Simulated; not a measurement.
Isolated molecules relaxed with PBE0-D4/def2-TZVP; ΔE leaves out vibrations. CBS: MP2 limit from def2 TZ/QZ plus the TZ coupled-cluster correction, frozen cores. DFT in def2-TZVPP. HSE06 is defined as in plane-wave codes. Elements past krypton have def2 core potentials. For Sn outer-core shells are correlated without core-valence functions, which leaves a few kJ/mol of doubt a bond.

`[SiH3]B(Cl)Cl` + `[CH3][SnH2][CH3]` → `CB([SiH3])Cl` + `[CH3][SnH2][Cl]`  (redistribution)

`[SiH3]B(Cl)Cl`:

```xyz
7

Si   -0.067    0.197   -0.880
B     0.096   -0.208    1.091
Cl   -0.409   -1.768    1.690
Cl    0.729    0.952    2.227
H     0.736   -0.797   -1.642
H    -1.492    0.057   -1.283
H     0.406    1.568   -1.204
```

`[CH3][SnH2][CH3]`:

Z-matrix (Å, degrees):
```
C
Sn 1 2.142
H 1 1.091 2 110.0
H 1 1.090 2 110.4 3 120.1
H 1 1.090 2 110.0 3 -119.9
C 2 2.142 1 109.9 3 59.9
H 2 1.714 1 109.6 3 -179.6
H 2 1.715 1 109.6 3 -60.7
H 6 1.091 2 110.0 1 60.1
H 6 1.091 2 110.0 1 -59.8
H 6 1.090 2 110.4 1 -179.8
```

`CB([SiH3])Cl`:

Cartesian coordinates in Å:
```
C 1.310 0.545 -0.726
B 0.507 -0.288 0.308
Si -1.513 -0.294 0.466
Cl 1.366 -1.327 1.438
H 0.940 1.575 -0.776
H 1.106 0.126 -1.722
H 2.390 0.549 -0.571
H -2.036 -1.688 0.444
H -2.170 0.477 -0.627
H -1.899 0.324 1.766
```

`[CH3][SnH2][Cl]`:

Cartesian coordinates in Å:
```
C -1.048 0.468 -0.283
Sn 0.923 -0.239 0.090
Cl 0.693 -1.944 1.680
H -1.482 0.831 0.648
H -1.024 1.280 -1.012
H -1.656 -0.348 -0.671
H 1.654 -0.972 -1.264
H 1.941 0.924 0.811
```

| level | ΔE (kJ/mol) |
| --- | --- |
| PBE0-D4 | -38.7 |
| ωB97M-V | -38.5 |
| B2PLYP | -36.8 |
| HSE06 | -39.0 |

(1) What does CCSD(T)/CBS give? (An estimate is asked.)

Largest T1 diagnostic among the species: 0.013.

Answers

(1) The program gave: -35.2 kJ/mol. The listed levels differ from it by -3.5, -3.3, -1.6, -3.8 kJ/mol.

Leaving LDA and LC-ωPBE aside and taking each functional with its dispersion term where it has one, the values, not all of them listed here, spread over 13.6 kJ/mol, from BHLYP-D4 to revPBE-D4. LDA lies +3.5 kJ/mol from PBE without D4. From BLYP to BHLYP (50 % exact exchange), in def2-TZVPP and without D4, ΔE moves by −9.9 kJ/mol. At CCSD(T), def2-SVP lies +8.3 kJ/mol from the extrapolated value and def2-TZVPP +5.7 kJ/mol.

CCSD(T)/CBS has its own doubt, a few kJ/mol and more with outer-core shells, so smaller differences from it don't rank the levels.

Wall times of runs on species here (7 to 11 atoms): revPBE-D4/def2-TZVPP single point (4 runs), 0.85 to 4.1 s each on 2 to 4 threads; LC-wPBE/def2-TZVPP single point, 1.8 s on 4 threads; BHLYP-D4/def2-TZVPP single point (4 runs), 1.1 to 6 s each on 2 to 4 threads; B97M-V/def2-TZVPP single point (4 runs), 2.9 to 13 s each on 2 to 4 threads; PBE0-D4/def2-TZVP relaxation (4 runs), 6.5 s to 4.2 min each on 2 to 4 threads; PBE0-D4/def2-TZVP vibrational analysis (4 runs), 57 s to 7.9 min each on 2 to 4 threads. They ran on Arm Neoverse V1 or Intel Xeon 6975P-C (where recorded). Some hosts were shared, so the times are rough. The program was a development build.
